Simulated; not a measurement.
Geometry optimisation, RKS BHLYP-D4/STO-3G.

input.yaml

```yaml
crystal:
  periodic: [false, false, false]
  atoms:
    - { symbol: C, position_ang: [-1.1534, -1.3693, -0.5951] }
    - { symbol: "N", position_ang: [-0.0595, -0.7975, 0.1533] }
    - { symbol: C, position_ang: [0.763, -1.9086, 0.583] }
    - { symbol: C, position_ang: [0.8057, 0.1617, -0.6677] }
    - { symbol: B, position_ang: [0.0386, 1.5797, -0.7155] }
    - { symbol: Si, position_ang: [-0.2619, 2.5898, 0.946] }
    - { symbol: H, position_ang: [-1.783, -1.9936, 0.0408] }
    - { symbol: H, position_ang: [-0.8275, -1.874, -1.5108] }
    - { symbol: H, position_ang: [-1.864, -0.4799, -0.8893] }
    - { symbol: H, position_ang: [1.58721, -1.61234, 1.24724] }
    - { symbol: H, position_ang: [0.12344, -2.66815, 1.15938] }
    - { symbol: H, position_ang: [1.15674, -2.50138, -0.25342] }
    - { symbol: H, position_ang: [1.6932, 0.3334, -0.2412] }
    - { symbol: H, position_ang: [0.8416, -0.2131, -1.6854] }
    - { symbol: H, position_ang: [-0.2991, 2.0409, -1.7248] }
    - { symbol: H, position_ang: [-1.12, 1.8177, 1.8539] }
    - { symbol: H, position_ang: [1.0401, 2.8465, 1.608] }
    - { symbol: H, position_ang: [-0.9214, 3.8747, 0.6539] }
basis:
  gaussian: { orbitals: STO-3G }
hamiltonian:
  xc: { name: BHLYP }
  dispersion: d4
relax:
  f_tol: 0.015
  max_steps: 40
output:
  orbitals: {}
```

Launched with:

```bash
$ dft run input.yaml --threads 1 --pin off --max-ram 2048MiB --backend cpu --events-out ev --progress --plain --runs-dir out
```

Q: Where does it end, and by what steps?

A: The run converged. The force dipped under the threshold on the way, but the program's further checks kept it going. Limits of this set-up: minimal basis. After 29 steps the energy has fallen by 0.998 eV; H16 moved furthest, 1.36 Å.

| step | energy less start (eV) | largest force component (eV/Å) | accepted |
| --- | --- | --- | --- |
| 0 | 0.0000 | 7.072 | yes |
| 2 | -0.8684 | 0.428 | yes |
| 4 | -0.9070 | 0.149 | yes |
| 6 | -0.9236 | 0.882 | yes |
| 8 | -0.9831 | 0.187 | yes |
| 10 | -0.9895 | 0.178 | yes |
| 12 | -0.9950 | 0.069 | yes |
| 14 | -0.9962 | 0.025 | yes |
| 16 | -0.9967 | 0.038 | yes |
| 18 | -0.9971 | 0.066 | yes |
| 20 | -0.9974 | 0.010 | yes |
| 22 | -0.9975 | 0.080 | no |
| 24 | -0.9978 | 0.042 | no |
| 26 | -0.9980 | 0.016 | yes |
| 28 | -0.9981 | 0.029 | yes |
| 29 | -0.9981 | 0.009 | yes |

```xyz
18
Properties=species:S:1:pos:R:3
C -1.220 -1.107 -0.143
N 0.165 -0.739 0.289
C 0.960 -1.999 0.436
C 0.794 0.128 -0.768
B 0.301 1.620 -0.783
Si -0.610 2.433 0.752
H -1.680 -1.733 0.627
H -1.240 -1.657 -1.096
H -1.818 -0.199 -0.256
H 1.970 -1.745 0.770
H 0.489 -2.631 1.195
H 1.035 -2.574 -0.499
H 1.868 0.205 -0.527
H 0.751 -0.344 -1.763
H 0.571 2.245 -1.732
H -1.972 1.987 0.810
H 0.030 2.075 1.983
H -0.634 3.863 0.668
```

Run time: 100 s on 1 thread of Intel(R) Xeon(R) Platinum 8488C (Sapphire Rapids), with other jobs on the host, peak memory 0.17 GiB.
